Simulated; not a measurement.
Computed with an electronic-structure code on PBE0-D4/def2-TZVP structures; ΔE is electronic, products minus reactants. CCSD(T)/CBS is the MP2 limit (def2-TZVPP, def2-QZVPP) plus CCSD(T) − MP2 in def2-TZVPP, frozen cores. DFT in def2-TZVPP. B3LYP here is the variant with VWN-RPA as its local correlation; programs differ in this. One conformer a species, not always the lowest.

Reaction (substitution at a C–C bond): `FCCCF` + `N[SiH2]F` → `FCN[SiH2]F` + `CCF`

| level | ΔE (kJ/mol) | difference from CCSD(T)/CBS |
| --- | --- | --- |
| PBE-D4 | 5.5 | -7.9 |
| r2SCAN-D4 | 9.1 | -4.3 |
| PBE0-D4 | 8.3 | -5.1 |
| B3LYP-D4 | 6.5 | -6.9 |
| ωB97X-V | 10.0 | -3.4 |
| ωB97M-V | 11.3 | -2.1 |
| B2PLYP | 8.9 | -4.5 |
| PBE | 5.8 | -7.6 |
| r2SCAN | 9.2 | -4.2 |
| PBE0 | 8.6 | -4.8 |
| B3LYP | 6.9 | -6.5 |
| HF/def2-TZVPP | 10.3 | -3.1 |
| MP2/def2-TZVPP | 11.8 | -1.6 |
| SCS-MP2/def2-TZVPP | 11.1 | -2.3 |
| CCSD/def2-TZVPP | 12.0 | -1.4 |
| CCSD(T)/def2-TZVPP | 11.4 | -2.0 |
| HF/def2-QZVPP | 10.1 | -3.3 |
| MP2/def2-QZVPP | 13.0 | -0.4 |
| SCS-MP2/def2-QZVPP | 12.2 | -1.2 |
| HF/CBS(def2) | 10.1 | -3.3 |
| MP2/CBS(def2) | 13.9 | 0.5 |
| CCSD/CBS(def2) | 14.1 | 0.7 |
| CCSD(T)/CBS | 13.4 | 0 |

Largest T1 diagnostic among the species: 0.011.

CCSD(T)/CBS has its own doubt, a few kJ/mol and more with outer-core shells, so smaller differences from it don't rank the levels.

Wall-clock times of runs on species here (7 to 11 atoms): PBE-D4/def2-TZVPP single point (4 runs), 1.6 to 2.2 s each; r2SCAN-D4/def2-TZVPP single point (4 runs), 3 to 4.1 s each; MP2/def2-QZVPP single point (4 runs), 8.5 to 22 s each; CCSD(T)/def2-TZVPP single point (4 runs), 9.5 s to 2.7 min each. They ran on 2 to 4 threads of AMD EPYC 7B13 or Arm Neoverse V1 (where recorded). Some hosts were shared with other jobs. The program was a development build.
